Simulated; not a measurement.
P2+, 13 electrons, occupied as [Ne] 3s2 3p1 (the NIST ground configuration).

Calculated with a radial shooting solver on a logarithmic mesh with Libxc functionals: non-relativistic Kohn-Sham, PBE, spin-unpolarised, spherical densities, point nucleus.

Energy parts (Ry):
part                       energy
total                  -679.96979
kinetic                 679.11530
electron-nucleus      -1597.44935
Hartree                 283.00239
exchange-correlation    -44.63813

Orbitals (lengths in bohr, moments of r in powers of bohr; r(90%) holds 90 % of the orbital's charge):
orbital  occ.  eigenvalue (Ry)     <r>  r(90%)   <1/r>
1s          2        -154.4949  0.1040   0.186   14.56
2s          2        -14.44913  0.5210   0.818   2.809
2p          6        -10.88517  0.4848   0.810   2.709
3s          2         -2.48886   1.748    2.60  0.7825
3p          1         -1.78495   1.972    3.00  0.6813
3d          0         -0.88440   2.661    4.22  0.4634
4s          0         -0.79337   4.232    6.07  0.3201

The highest occupied level is 3p at -24.285 eV. Virial ratio -V/T = 2.00126. Summed over all electrons, <r^2> = 13.96 bohr^2, which gives a Langevin (diamagnetic) susceptibility term of -11.1 x 10^-6 cm^3/mol. The density falls to 0.001 e/bohr^3 at r = 3.46 bohr. For comparison, the ionisation energy in NIST's Atomic Spectra Database is 30.203 eV (measured). In exact Kohn-Sham theory the highest level is minus the ionisation energy, but local and semilocal functionals leave it too shallow, through self-interaction and a potential that decays too fast; potentials with the right tail come closer. The electron density at the nucleus is 2194 e/bohr^3.

Beside tabulated values, note that spin-unpolarised runs miss the spin-polarisation part of the exchange energy of open shells.

Run time: the calculation behind this needed 0.07 s of wall time on one thread (processor not recorded).
